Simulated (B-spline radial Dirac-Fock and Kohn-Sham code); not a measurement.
Relativistic shifts of the levels of Sg⁹⁸⁺

System: the Sg⁹⁸⁺ ion, [He] 2s2 2p4 (predicted ground configuration).

Both columns are ΔSCF binding energies of the configuration average from a radial atomic solver: non-relativistic Hartree-Fock with a point nucleus, and Dirac-Fock with a finite nucleus and the Coulomb interaction alone, averaged over the two j levels with weights 2j+1.

```tsv
shell	Hartree-Fock (eV)	Dirac-Fock (eV)	shift (eV)	shift (%)
1s	147314.6	178943.4	+31628.79	+21.47
2s	34993.8	44665.4	+9671.62	+27.64
2p	34577.8	38428.8	+3850.96	+11.14
```

Relativity binds 1s, 2s, 2p more strongly, among those listed most of all 2s in relative terms.

Values without a named source are computed, but for edge energies of neutral atoms, which are taken from tables.
